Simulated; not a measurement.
All-electron atom: Es33+ in [Kr] 4d10 4f14 5s2 5p4. Method: Dirac Kohn-Sham, PBE, spin-unpolarised, spherical densities, point nucleus; open shells fill j = l - 1/2 first; computed with a radial shooting solver on a logarithmic mesh with Libxc functionals.

Normalised radial functions P(r) = r R(r) (large component), r in bohr:

r	4f7/2	5p1/2
0.001875	0.0000	0.0803
0.002131	0.0000	0.0901
0.002422	0.0000	0.1013
0.002775	0.0000	0.1149
0.003154	0.0000	0.1295
0.003585	0.0000	0.1461
0.004107	0.0000	0.1662
0.004668	0.0000	0.1876
0.005305	0.0000	0.2116
0.006029	0.0001	0.2384
0.006908	0.0001	0.2700
0.007851	0.0002	0.3024
0.008923	0.0003	0.3371
0.01022	0.0006	0.3757
0.01162	0.0009	0.4125
0.01321	0.0014	0.4480
0.01501	0.0023	0.4800
0.0172	0.0037	0.5066
0.01954	0.0059	0.5207
0.02221	0.0091	0.5193
0.02545	0.0145	0.4953
0.02892	0.0222	0.4458
0.03287	0.0337	0.3658
0.03736	0.0506	0.2526
0.0428	0.0769	0.0966
0.04865	0.1124	-0.0781
0.05529	0.1620	-0.2676
0.06335	0.2344	-0.4637
0.072	0.3256	-0.6161
0.08183	0.4432	-0.7063
0.093	0.5899	-0.7050
0.1066	0.7779	-0.5794
0.1211	0.9813	-0.3403
0.1376	1.2016	-0.0056
0.1577	1.4378	0.3980
0.1792	1.6413	0.7439
0.2037	1.8032	0.9688
0.2315	1.9002	0.9977
0.2652	1.9118	0.7704
0.3015	1.8279	0.3316
0.3426	1.6572	-0.2476
0.3925	1.4011	-0.8826
0.4461	1.1194	-1.3619
0.5071	0.8322	-1.6243
0.5763	0.5700	-1.6312
0.6603	0.3441	-1.3974
0.7504	0.1914	-1.0467
0.8529	0.0941	-0.6805
0.9771	0.0379	-0.3650
1.111	0.0136	-0.1711
1.262	0.0040	-0.0667
1.435	0.0010	-0.0211
1.644	0.0002	-0.0048
1.868	0.0000	-0.0009

4f7/2: eigenvalue -1492.7 eV, 0 radial nodes, <r> = 0.303 bohr, 90 % of the charge inside 0.462 bohr. 5p1/2: eigenvalue -1229.0 eV, 3 radial nodes at r = 0.0460, 0.138, 0.325 bohr, <r> = 0.550 bohr, 90 % of the charge inside 0.772 bohr.

Run time: the calculation behind this took 0.15 s on one thread (processor not recorded).
